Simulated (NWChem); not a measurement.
|  | SMILES | formula | geometry optimised at |
|---|---|---|---|
| A | [Cl][TiH3] | TiH3Cl | PBE-D3(BJ)/def2-SVP |
| B | Fc1cscn1 | C3H2FNS | PBE0/def2-SVP |
| C | [Br][Mo](=[O])(=[O])[Cl] | MoO2BrCl | PBE0/def2-SVP |
| D | [Ti]([Cl])([Cl])([Cl])[F] | TiCl3F | PBE0/def2-SVP |

Q: Rank by dipole moment, lowest first, as NWChem gives it at PBE0/def2-SVP; def2 core potentials past Kr.

A: D (0.13 D), A (0.70 D), C (1.33 D), B (2.43 D)
